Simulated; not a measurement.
Values are calculated unless marked as measured or tabulated.
Mc, configuration [Rn] 5f14 6d10 7s2 7p2 7d1 (a chosen configuration; the ground configuration is not known). Code: a radial shooting solver on a logarithmic mesh with Libxc functionals. Model: Dirac Kohn-Sham, PBE, spin-unpolarised, spherical densities, point nucleus; open shells fill j = l - 1/2 first.

Unscreened Slater integrals over Kohn-Sham orbitals (cm^-1). Large and small components are both included. Empty in this configuration: 7p3/2.

integral          value
F0(7d3/2,7d3/2)   20793
F2(7d3/2,7d3/2)   10667
F0(7d3/2,7p1/2)   27236
G1(7d3/2,7p1/2)  1779.6
F0(7d3/2,7s1/2)   27358
G2(7d3/2,7s1/2)  558.34
F0(7d3/2,6d5/2)   27484
F2(7d3/2,6d5/2)  2164.8
G2(7d3/2,6d5/2)  273.95
G4(7d3/2,6d5/2)  226.80
F0(7d3/2,7p3/2)   26795
F2(7d3/2,7p3/2)  7245.1
G1(7d3/2,7p3/2)  5473.9
G3(7d3/2,7p3/2)  3252.1
F0(7p1/2,7p1/2)   80376
F0(7p1/2,7s1/2)   87218
G1(7p1/2,7s1/2)   57842
F0(7p1/2,6d5/2)   94584
G3(7p1/2,6d5/2)   21951
F0(7p1/2,7p3/2)   65608
G2(7p1/2,7p3/2)   28113
F0(7s1/2,7s1/2)   96639
F0(7s1/2,6d5/2)  108090
G2(7s1/2,6d5/2)   39319
F0(7s1/2,7p3/2)   68710
G1(7s1/2,7p3/2)   26600
F0(6d5/2,6d5/2)  129790
F2(6d5/2,6d5/2)   69313
F4(6d5/2,6d5/2)   46699
F0(6d5/2,7p3/2)   71584
F2(6d5/2,7p3/2)   22406
G1(6d5/2,7p3/2)  9005.0
G3(6d5/2,7p3/2)  7335.2
F0(7p3/2,7p3/2)   57467
F2(7p3/2,7p3/2)   30744

Timing: the run behind this needed 0.36 s on one thread (processor not recorded).
